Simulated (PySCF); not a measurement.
Choosing a molecule for a target property.

Each SMILES stands for a single optimised conformer of the isolated species, non-relativistic unless stated; the electronic structure was computed with PySCF and density fitting.

Dipoles, sizes and rotational constants follow the conformer. The torsions of the flexible species, by atom-mapped SMILES:
- `[F:1][GeH2:2][CH2:3][SiH3:4]`: F1–Ge2–C3–Si4 -56°
- `[F:1][SiH2:2][CH2:3][GeH3:4]`: F1–Si2–C3–Ge4 179°

(1) Wanted: electronic spatial extent ⟨r²⟩ about the centre of nuclear charge below 790 bohr² (PBE0/def2-SVPD) and lowest singlet excitation above 8 eV (TDDFT PBE0/def2-SVPD), at PBE0-D3(BJ)/def2-SVP geometries. Which candidate meets both?
A. `F[SiH2][CH2][GeH3]`
B. `[F][Ge]([F])([F])[F]`
C. `C[Si@H](F)[GeH3]`
D. `[F][GeH2][CH2][SiH3]`
E. `B[N]([GeH3])[GeH3]`

(2) Wanted: HOMO–LUMO gap between 8.1 eV and 10 eV (PBE0/def2-SVPD) and HOMO energy above -8.6 eV (PBE0/def2-SVPD), at PBE0-D3(BJ)/def2-SVP geometries. Which candidate meets both?
A. `[SiH3][CH2][GeH2][F]`
B. `C[Si@H](F)[GeH3]`
C. `F[C@H]([GeH3])[SiH3]`
D. `[F][Ge]([F])([F])[F]`

Results:

(1) B. Computed values:
| species | electronic spatial extent ⟨r²⟩ about the centre of nuclear charge | lowest singlet excitation |
| --- | --- | --- |
| [F][Ge]([F])([F])[F] | 456 bohr² | 8.79 eV |
| [F][GeH2][CH2][SiH3] | 775 bohr² | 7.44 eV |
| C[Si@H](F)[GeH3] | 806 bohr² | 6.63 eV |
| F[SiH2][CH2][GeH3] | 974 bohr² | 7.60 eV |
| B[N]([GeH3])[GeH3] | 1015 bohr² | 6.32 eV |

(2) C. Computed values:
```csv
species,HOMO–LUMO gap,HOMO energy
C[Si@H](F)[GeH3],7.94 eV,-8.09 eV
F[C@H]([GeH3])[SiH3],8.33 eV,-8.26 eV
[SiH3][CH2][GeH2][F],8.78 eV,-8.86 eV
[F][Ge]([F])([F])[F],10.70 eV,-12.91 eV
```

Cost: 6 timed runs behind this (TDDFT PBE0/def2-SVPD; inputs of 5 to 12 atoms) took 11 s to 1.8 min of wall time each (median 58 s), on one thread (processor not recorded).
